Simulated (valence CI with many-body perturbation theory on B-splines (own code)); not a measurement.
Level structure of Ds⁹⁷⁺

Level of theory: configuration interaction combined with many-body perturbation theory (CI+MBPT): three valence electrons over a frozen Dirac-Fock core [Ne], a basis of 11 s, 11 p, 9 d, 7 f, 5 g, 2 h, 1 i functions for each j, with the one-electron correlation potential Σ1 (screened to all orders), the two-electron term Σ2, the three-electron term Σ3, Breit, model QED; selected single and double excitations, second order for the rest (own B-spline code, finite nucleus).

The last digits are not significant, and no measured levels were compared; by estimate large intervals hold to a few tenths of a per cent, small ones and those within an open d or f shell to about a per cent.

Levels 46 to 70 of 70, with energies above the lowest level, (3s^2 3p1/2) J=1/2. "Leading %" is the weight of the configuration and term that name the level; weights of strongly mixed levels are sums over their largest components and can fall short. In the jj column 3d3/2^4 stands for four electrons in 3d with j = 3/2. Lifetimes count E1, E2, E3, M1 and M2 decay at the calculated energies, and are blank where another channel may lead or the interval is too uncertain; long ones can be off by a factor of two.

| No. | Configuration | Term | J | E (Ry) | Leading % | Lifetime | g | Leading jj |
| --- | --- | --- | --- | --- | --- | --- | --- | --- |
| 46 | 3s 3p 3d | 4D° | 7/2 | 487.25 | 51 | 165 fs | 1.265 | 3s 3p3/2 3d5/2 (100 %) |
| 47 | 3s 3p 3d | 2D° | 3/2 | 487.98 | 45 | 58.8 fs | 1.113 | 3s 3p3/2 3d5/2 (99 %) |
| 48 | 3s 3p 3d | 2F° | 7/2 | 489.85 | 70 | 6.70 fs | 1.173 | 3s 3p3/2 3d5/2 (100 %) |
| 49 | 3s 3p 3d | 2P° | 1/2 | 490.69 | 82 | 170 fs | 0.750 | 3s 3p3/2 3d5/2 (99 %) |
| 50 | 3s 3p 3d | 2P° | 3/2 | 492.08 | 71 | 6.68 fs | 1.278 | 3s 3p3/2 3d5/2 (100 %) |
| 51 | 3s 3p 3d | 2D° | 5/2 | 492.28 | 61 | 7.02 fs | 1.104 | 3s 3p3/2 3d5/2 (99 %) |
| 52 | 3p 3d2 | 4G° | 5/2 | 496.80 | 49 | 35.3 fs | 0.729 | 3p1/2 3d3/2^2 (100 %) |
| 53 | 3p 3d2 | 2P° | 1/2 | 502.58 | 51 | 10.7 fs | 0.615 | 3p1/2 3d3/2^2 (100 %) |
| 54 | 3p 3d2 | 2D° | 3/2 | 502.84 | 43 | 5.45 fs | 0.785 | 3p1/2 3d3/2^2 (100 %) |
| 55 | 3p2 3d | 4D | 7/2 | 509.63 | 48 | 12.3 fs | 1.274 | 3p1/2 3p3/2 3d5/2 (92 %) |
| 56 | 3p2 3d | 2G | 9/2 | 509.99 | 53 | 32.7 fs | 1.146 | 3p1/2 3p3/2 3d5/2 (81 %) |
| 57 | 3p2 3d | 2P | 3/2 | 510.97 | 50 | 15.2 fs | 1.296 | 3p1/2 3p3/2 3d5/2 (90 %) |
| 58 | 3p2 3d | 2D | 5/2 | 511.15 | 38 | 25.3 fs | 1.103 | 3p1/2 3p3/2 3d5/2 (80 %) |
| 59 | 3s 3d2 | 4F | 7/2 | 511.98 | 36 | 19.6 fs | 1.158 | 3p1/2 3p3/2 3d5/2 (51 %) |
| 60 | 3p2 3d | 4P | 5/2 | 512.94 | 42 | 11.3 fs | 1.253 | 3p1/2 3p3/2 3d5/2 (88 %) |
| 61 | 3p2 3d | 2P | 1/2 | 513.87 | 36 | 50.0 fs | 1.239 | 3p1/2 3p3/2 3d5/2 (71 %) |
| 62 | 3s 3d2 | 4F | 5/2 | 513.87 | 56 | 9.00 fs | 1.105 | 3s 3d3/2 3d5/2 (92 %) |
| 63 | 3p2 3d | 2D | 3/2 | 514.64 | 44 | 13.2 fs | 0.943 | 3p1/2 3p3/2 3d5/2 (82 %) |
| 64 | 3s 3d2 | 4P | 3/2 | 514.74 | 81 | 9.82 fs | 1.499 | 3s 3d3/2 3d5/2 (99 %) |
| 65 | 3s 3d2 | 4F | 7/2 | 514.85 | 37 | 8.76 fs | 1.071 | 3s 3d3/2 3d5/2 (66 %) |
| 66 | 3s 3d2 | 2G | 9/2 | 516.45 | 60 | 5.89 fs | 1.137 | 3s 3d3/2 3d5/2 (80 %) |
| 67 | 3s 3d2 | 2G | 7/2 | 517.37 | 50 | 6.11 fs | 0.998 | 3s 3d3/2 3d5/2 (76 %) |
| 68 | 3s 3d2 | 2F | 5/2 | 517.40 | 40 | 5.32 fs | 1.121 | 3s 3d3/2 3d5/2 (74 %) |
| 69 | 3s 3d2 | 2P | 3/2 | 518.46 | 36 | 5.26 fs | 1.078 | 3s 3d3/2 3d5/2 (72 %) |
| 70 | 3s 3d2 | 2P | 1/2 | 519.48 | 46 | 4.99 fs | 1.256 | 3s 3d3/2 3d5/2 (70 %) |

Where two levels of one J and parity lie close, their mixing, g and order are uncertain.

Cost: the run behind this took 83 s (wall time) on one thread of Arm Neoverse V2. The host was shared, so the time is rough.
